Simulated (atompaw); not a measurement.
**Pseudopotential generation for manganese: PAW (atompaw), PBE, scalar-relativistic.**

| Property | Result |
| --- | --- |
| Element | Mn (Z = 25) |
| Generator | atompaw 4.2.0.5 |
| Type | PAW |
| Functional | PBE |
| Relativity | scalar-relativistic |
| Frozen core | [Ne] |
| Valence charge | 15 |
| Reference configuration | 3s2 3p6 3d5 4s2 4p0 |
| Partial waves | 3s (bound); 4s (bound); 3p (bound); 4p (bound, empty); 3d (bound); 3d channel at 1.8 Ry |
| Local potential | troulliermartins scheme with l = 3 at 0 Ry, radius 1.40 bohr |
| Core correction | smooth core density matched at 1.45 bohr |
| Augmentation charge | besselshape compensation charge, radius 1.20 bohr; PAW radius 1.65 bohr; waves and projectors: bloechl |

All-electron outer shells of the reference configuration (PBE, scalar-relativistic, ld1.x):

```
shell  level (eV)  outermost node (bohr)  outermost maximum (bohr)
   2s     -743.95                   0.08                      0.23
   2p     -630.19                      –                      0.19
   3s      -85.88                   0.34                      0.74
   3p      -54.59                   0.31                      0.75
   3d       -6.77                      –                      0.76
   4s       -5.11                   1.05                      2.51
   4p       -1.37                   1.16                      3.43
```

(1) Estimate the cutoffs (Ry, on a coarse ladder) from which the occupation-weighted sum of valence levels, in a spherical-Bessel basis at the reference potential, stays within 10 and 1 mRy of its value at 400 Ry.

(2) Does the potential have ghost states?

(3) Is the overlap operator S = 1 + Σ q|β⟩⟨β| positive definite (Bessel basis up to 400 Ry)?

Results:

(1) 90 Ry and 120 Ry.

(2) No extra level below or beside the all-electron valence levels (s, p, d, f tested).

(3) Yes: its lowest eigenvalue is 0.51 (s channel).

The atompaw run behind this took 6.9 s of wall time on one thread (processor not recorded).
